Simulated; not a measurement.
These are SC-NEVPT2@CASSCF(2e,2o)/cc-pVTZ // PBE0-D3(BJ)/def2-TZVP values for triplet HGeNC and carry that method's errors.

Input:
```yaml
crystal:
  periodic: [false, false, false]
  atoms:
    - { symbol: C, position_ang: [1.958411, -0.117518, 0.375106] }
    - { symbol: N, position_ang: [0.835408, 0.041537, 0.060758] }
    - { symbol: Ge, position_ang: [-0.827646, 0.443849, -0.572797] }
    - { symbol: H, position_ang: [-1.966172, -0.367868, 0.090056] }
basis:
  gaussian: { orbitals: cc-pVTZ }
correlation:
  method: sc_nevpt2
  active_space: { window: { electrons: 2, orbitals: 2 } }
magnetization:
  spin_polarized: false
  initial_magnetization: 2
```

Output:

```
Functional definition: HF
723 factors; integrals over basis functions are off by at most 9.4e-4 eV
mean field evaluation 1: about -58998.3506 eV, gradient 2.6e1 eV
mean field evaluation 2: about -58998.3571 eV, gradient 2.6e1 eV
mean field evaluation 4: about -59001.1479 eV, gradient 4.0e0 eV
mean field evaluation 8: about -59001.2825 eV, gradient 1.6e-1 eV
mean field -59001.28279789 eV, -2168.2571503164 hartree, gradient 2.6e-6 eV, S^2 2.000000; 0 other end points of the search recorded, 0 dependent functions left out
reference -59001.28279789 eV, -2168.2571503164 hartree; 24, 22 occupied and 93, 95 virtual orbitals, 723 factors
state -59001.28279788 eV, -2168.2571503164 hartree
state -59001.28279788 eV, -2168.2571503164 hartree; corrected -59014.06487604 eV, -2168.7268830248 hartree
Total energy: -59014.06487604 eV, -2168.7268830248 hartree
```
